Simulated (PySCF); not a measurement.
## C₅H₁₁OP: full NMR table

```
Formula                               : C5H11OP
SMILES                                : CC(C)P1(=O)CC1
Point group of the computed structure : C1
Carbon signals                        : 3
Proton signals                        : 4
```

Atom-mapped SMILES (the numbers label the heavy atoms): `[CH3:1][CH:2]([CH3:3])[P:4]1(=[O:5])[CH2:6][CH2:7]1`. Hydrogens are named by the atom that carries them.

PySCF 2.14 calculation with NMR shieldings at PBE0/pcSseg-1/GIAO and structure optimised with GFN2-xTB; equivalent nuclei averaged, one conformer, non-relativistic, no solvent.

δ = σ(ref) − σ, references computed at the same level: 1H and 13C vs TMS; 31P vs H3PO4; 17O vs H2O.

| carbon | δC, type | δH (multiplicity) | HMBC from (2–3 bonds) | span of the C tensor (ppm) |
| --- | --- | --- | --- | --- |
| C1/C3 | 18.1, CH3 | 1.16 (m) | H(C2), H(C1)/H(C3) | 31 |
| C2 | 34.0, CH | 2.46 (m) | Hb(C6)/Ha(C7), H(C1)/H(C3), Ha(C6)/Hb(C7) | 41 |
| C6/C7 | 8.2, CH2 | Ha(C6) 0.96 (m); Hb(C6) 1.53 (m) | H(C2), Hb(C6)/Ha(C7), Ha(C6)/Hb(C7) | 38 |

Other nuclei:
```tsv
atoms	nucleus	environment	δ (ppm)	σ (ppm)
P4	31P	phosphorus bonded to 3 C, O, in a 3-membered ring	-61.4	379.8
O5	17O	P=O oxygen	44.1	292.0
```

- δC 34.0: sp3 CH bonded to P.
- δC 18.1: methyl carbon; saturated and bonded to C and H only.
- δC 8.2: three-membered-ring carbon; carbons of three-membered rings are unusually shielded.
- δH 2.46: hydrogen on an sp3 CH bonded to P.
- δH 1.53, 0.96: hydrogen on a three-membered-ring carbon; cyclopropane-type protons are shielded by the ring.

Splittings by 31P in the carbon and heteronuclear signals aren't shown, as no couplings were computed. Shifts are as computed. Against solution values, carbons near 30 ppm lie about +3 ppm off and those near 130 ppm about +5 ppm. Of 1211 compounds with measured shifts, 218 miss one by over three times the rms of a fit or turn the order of signals round; such compounds aren't used in these exercises. Experimental scales use liquid or dissolved standards, which lie at an offset from isolated H2O (liquid H2O: subtract about 36 ppm) and H3PO4. No couplings were computed; multiplicities are counted from neighbouring protons, with m where these are inequivalent, close in shift, in a saturated or five-membered ring or joined by F or P, and br s for small geminal =CH2 splittings.

Run time: the PBE0/pcSseg-1 NMR shielding run behind this (18 atoms in its input) took 73 s on one thread (processor not recorded).
